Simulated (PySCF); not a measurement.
The aim was a calculation of H$_{12}$CrO$_{6}$ (SMILES [OH2]->[Cr+3](<-[OH2])(<-[OH2])(<-[OH2])(<-[OH2])<-[OH2]), charge +3, quartet, geometry from GFN2-xTB (such geometries of metal compounds can be far from the true shape) with PySCF with R2SCAN/STO-3G.

Input for PySCF:
```python
from pyscf import gto, scf, dft

mol = gto.M(
    atom='''
Cr   -0.000000   -0.000000    0.000000
O    -0.715446    1.719884   -0.951326
H    -1.525892    1.803323   -1.484173
H    -0.307377    2.603730   -0.953519
O     1.642760    1.079081    0.715409
H     1.704520    1.568876    1.554454
H     2.504909    1.196175    0.278721
O     1.079056   -0.502463   -1.719899
H     1.647835   -1.281620   -1.850724
H     1.117154   -0.005899   -2.556369
O    -1.079056    0.502463    1.719899
H    -1.647835    1.281620    1.850724
H    -1.117154    0.005899    2.556369
O    -1.642760   -1.079081   -0.715409
H    -1.704520   -1.568876   -1.554454
H    -2.504909   -1.196175   -0.278721
O     0.715446   -1.719884    0.951326
H     0.307377   -2.603730    0.953519
H     1.525892   -1.803323    1.484173
''',
    basis='sto-3g',
    charge=3,
    spin=3,
    verbose=4,
    unit='Bohr',
)

mf = dft.UKS(mol)
mf.xc = 'r2scan'
mf.kernel()
```

What the program printed (banner, timings and long lists left out):

```
PySCF version 2.14.0

[INPUT] verbose = 4
[INPUT] num. atoms = 19
[INPUT] num. electrons = 81
[INPUT] charge = 3
[INPUT] spin (= nelec alpha-beta = 2S) = 3
[INPUT] symmetry False subgroup None
[INPUT] Mole.unit = Bohr
[INPUT] Symbol           X                Y                Z      unit          X                Y                Z       unit  Magmom
[...]
nuclear repulsion = 1208.25784027428
number of shells = 38
number of NR pGTOs = 180
number of NR cGTOs = 60
basis = sto-3g
ecp = {}

******** <class 'pyscf.dft.uks.UKS'> ********
method = UKS
initial guess = minao
damping factor = 0
level_shift factor = 0
DIIS = <class 'pyscf.scf.diis.CDIIS'>
diis_start_cycle = 1
diis_space = 8
diis_damp = 0
SCF conv_tol = 1e-09
SCF conv_tol_grad = None
SCF max_cycles = 50
direct_scf = True
direct_scf_tol = 1e-13
number electrons alpha = 42  beta = 39
XC library pyscf.dft.libxc version 7.1.2
    S. Lehtola, C. Steigemann, M. J. T. Oliveira, and M. A. L. Marques,  SoftwareX 7, 1–5 (2018)
XC functionals = r2scan
    J. W. Furness, A. D. Kaplan, J. Ning, J. P. Perdew, and J. Sun,  J. Phys. Chem. Lett. 11, 8208–8215 (2020)
    J. W. Furness, A. D. Kaplan, J. Ning, J. P. Perdew, and J. Sun,  J. Phys. Chem. Lett. 11, 9248–9248 (2020)
    J. W. Furness, A. D. Kaplan, J. Ning, J. P. Perdew, and J. Sun,  J. Phys. Chem. Lett. 11, 8208–8215 (2020)
    J. W. Furness, A. D. Kaplan, J. Ning, J. P. Perdew, and J. Sun,  J. Phys. Chem. Lett. 11, 9248–9248 (2020)
radial grids:
    Treutler-Ahlrichs [JCP 102, 346 (1995); DOI:10.1063/1.469408] (M4) radial grids

becke partition: Becke, JCP 88, 2547 (1988); DOI:10.1063/1.454033
pruning grids: <function nwchem_prune>
grids dens level: 3
symmetrized grids: False
atomic radii adjust function: <function treutler_atomic_radii_adjust>
small_rho_cutoff = 0
Set gradient conv threshold to 3.16228e-05
tot grids = 223096
init E= -1495.37260797842

cycle= 1 E= -1465.67097255167  delta_E= 29.7  |g|= 1.55  |ddm|= 8.03

cycle= 2 E= -1464.14015261958  delta_E= 1.53  |g|= 2.22  |ddm|= 14.2
cycle= 3 E= -1466.53402891572  delta_E= -2.39  |g|= 0.314  |ddm|= 13.9
cycle= 4 E= -1466.56958343912  delta_E= -0.0356  |g|= 0.0555  |ddm|= 0.531
cycle= 5 E= -1466.57073274018  delta_E= -0.00115  |g|= 0.00345  |ddm|= 0.129
cycle= 6 E= -1466.57073759666  delta_E= -4.86e-06  |g|= 0.00056  |ddm|= 0.00997
cycle= 7 E= -1466.57073772932  delta_E= -1.33e-07  |g|= 8.42e-05  |ddm|= 0.00171
cycle= 8 E= -1466.57073773235  delta_E= -3.03e-09  |g|= 9.41e-06  |ddm|= 0.000231
cycle= 9 E= -1466.57073773239  delta_E= -3.64e-11  |g|= 3.76e-07  |ddm|= 2.43e-05
Extra cycle  E= -1466.57073773239  delta_E= -4.55e-13  |g|= 6.36e-08  |ddm|= 1.61e-06
converged SCF energy = -1466.57073773239  <S^2> = 3.7511405  2S+1 = 4.0005702
```

### Question
What went wrong, and how is it mended?

### Answer
unit='Bohr' was typed over coordinates in ångström. The run ends without an error, but with the wrong result: -1466.57074 Eh against -1484.79041 Eh for the correct input (18.22 Eh). Signs: nuclear repulsion 1208.26 Eh in place of 639.38 Eh; <S^2> 3.75 in place of 3.76. Mend: drop the unit.
```diff
     spin=3,
-    unit='Bohr',
 )
```
